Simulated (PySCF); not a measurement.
Finite-field polarisability of H⁻ (hydrogen, charge -1)

1s2, closed-shell 1S. All numbers are calculated (PySCF 2.14, the spin-free X2C one-electron Hamiltonian (Gaussian nucleus), in aug-cc-pVQZ-DK). Frozen: nothing. Energy changes in a uniform field (μhartree):

```json
{"axis": "x", "F (au)": "0.0025", "HF": "-103.793", "MP2": "-107.718", "CCSD": "-121.072", "CCSD(T)": "-121.072"}
{"axis": "x", "F (au)": "0.005", "HF": "-415.079", "MP2": "-430.699", "CCSD": "-483.979", "CCSD(T)": "-483.979"}
```

Problem. Derive α along x at CCSD(T) from the two fields.

Solution. With ΔE = −αF²/2 − γF⁴/24, α = −(16 ΔE(F) − ΔE(2F))/(6F²) = 38.75 bohr³.

Problem. And the mean polarisability at each level?

Solution. HF 33.22, MP2 34.47, CCSD 38.75, CCSD(T) 38.75 bohr³.

The polarisability of an anion needs two sets of diffuse s and p functions; this basis lacks them, so these values show the method and not the converged property.
